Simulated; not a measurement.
Input:

Input:
```yaml
crystal:
  periodic: [false, false, false]
  atoms:
    - {symbol: C, position_ang: [2.55448878, -0.01141632, -0.31562623]}
    - {symbol: C, position_ang: [1.23353703, -0.69259462, -0.15054844]}
    - {symbol: C, position_ang: [0.00667760, -0.06280030, -0.00093689]}
    - {symbol: C, position_ang: [-0.08990558, 1.44507440, 0.00386945]}
    - {symbol: C, position_ang: [-1.15639338, -0.80904162, 0.15274863]}
    - {symbol: C, position_ang: [-2.52316765, -0.23014316, 0.31236804]}
    - {symbol: H, position_ang: [3.36215627, -0.74058442, -0.37357172]}
    - {symbol: H, position_ang: [2.59820211, 0.59530906, -1.22736525]}
    - {symbol: H, position_ang: [2.78143295, 0.66296275, 0.51705396]}
    - {symbol: H, position_ang: [1.23342194, -1.77710172, -0.14606656]}
    - {symbol: H, position_ang: [-0.83501665, 1.79272906, -0.71473982]}
    - {symbol: H, position_ang: [0.85773547, 1.91789805, -0.24322096]}
    - {symbol: H, position_ang: [-0.39936125, 1.81398704, 0.98542911]}
    - {symbol: H, position_ang: [-1.06545235, -1.88933605, 0.13807560]}
    - {symbol: H, position_ang: [-2.88960569, 0.22265672, -0.61833209]}
    - {symbol: H, position_ang: [-2.55111780, 0.56110726, 1.06806924]}
    - {symbol: H, position_ang: [-3.24381596, -0.99409801, 0.60342097]}
basis:
  gaussian:
    orbitals: def2-TZVPD
hamiltonian:
  xc: {name: HSE06}
magnetization: {spin_polarized: true, initial_magnetization: 1}
output: {forces: true}
```

Task: What final total energy does it print?

Result: -234.98172 Eh (HSE06/def2-TZVPD). The basis has 321 functions.

It need not be the lowest isomer of its formula.
